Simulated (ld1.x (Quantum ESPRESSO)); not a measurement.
## What the settings do to the ultrasoft potential of Cf

Base potential:

californium, ultrasoft, made with ld1.x (Quantum ESPRESSO) 7.5 (PBE, scalar-relativistic). Core [Xe] 4f14 5d10, reference 5f10 6s2 6p6 6d0 7s0.5 7p0 (charge +1.5). Waves: 6s (bound): rcut 1.65, rcutus 1.95 bohr; 7s (bound): rcut 1.65, rcutus 1.95 bohr; 6p (bound): rcut 2.45, rcutus 2.95 bohr; 7p (bound, empty): rcut 2.45, rcutus 2.95 bohr; 6d (bound, empty): rcut 1.80, rcutus 2.45 bohr; 6d channel at 3.1 Ry: rcut 1.80, rcutus 2.45 bohr; 5f (bound): rcut 0.85, rcutus 1.05 bohr; 5f channel at 4 Ry: rcut 0.85, rcutus 1.05 bohr. Local part: all-electron potential smoothed inside 2.95 bohr (lloc = -1). Core correction: none. Augmentation charge: PSQ, inside the norm-conserving radii.

Cutoffs, loose and tight: the cutoffs (Ry, on a coarse ladder) from which the occupation-weighted sum of valence levels, in a spherical-Bessel basis at the reference potential, stays within 10 and 1 mRy of its value at 400 Ry. They do not see the model core or the augmentation charge, which bear on the density cutoff. Test errors are all-electron minus pseudo excitation energies from the reference, over the configurations 5f10 6s2 6p6 6d0 7s2 7p0; 5f10 6s2 6p6 6d0 7s1 7p0; 5f10 6s2 6p6 6d0 7s0 7p0; 5f10 6s2 6p6 6d0 7s1.5 7p0; 5f10 6s2 6p6 6d0 7s1 7p1; 5f10 6s2 6p6 6d0.5 7s1.5 7p0; 5f9 6s2 6p6 6d0 7s0 7p0. A dash means not determined; rows that change the core or the reference have their own tests. The largest error is taken over the tests solved by every variant that gives reliable tests at all: 5f10 6s2 6p6 6d0 7s0 7p0; 5f10 6s2 6p6 6d0 7s1 7p0; 5f10 6s2 6p6 6d0 7s1.5 7p0; 5f10 6s2 6p6 6d0 7s2 7p0.

```csv
change,outcome,"cutoff, loose","cutoff, tight",bound ghosts,largest test error (meV)
base,generated,180 Ry,300 Ry,none,-19
"waves 6p (bound): rcut 1.90, rcutus 2.02 bohr; 7p (bound): rcut 1.90, rcutus 2.02 bohr",generated,180 Ry,300 Ry,none,+26
"waves 6p (bound): rcut 2.24, rcutus 2.38 bohr; 7p (bound): rcut 2.24, rcutus 2.38 bohr",generated,180 Ry,300 Ry,none,-8.6
"waves 6p (bound): rcut 2.45, rcutus 2.86 bohr; 7p (bound): rcut 2.45, rcutus 2.86 bohr",generated,180 Ry,300 Ry,none,-15
"waves 6p (bound): rcut 2.45, rcutus 3.46 bohr; 7p (bound): rcut 2.45, rcutus 3.46 bohr",generated,180 Ry,300 Ry,none,test run stopped at test 1 of 7 (negative rho)
"waves 6p (bound): rcut 2.45, rcutus 3.78 bohr; 7p (bound): rcut 2.45, rcutus 3.78 bohr",generated,180 Ry,300 Ry,none,-23
"waves 6p (bound): rcut 2.45, rcutus 4.32 bohr; 7p (bound): rcut 2.45, rcutus 4.32 bohr",generated,180 Ry,300 Ry,none,test run stopped at test 1 of 7 (negative rho)
```

Reading the sweep of the p radius (base included, trends over the rows without a ghost): The loose cutoff stays near 180 Ry.

Timing: 7 timed runs behind this needed 1.5 to 2.9 s of wall time each (median 2.8 s), on one thread (processor not recorded).
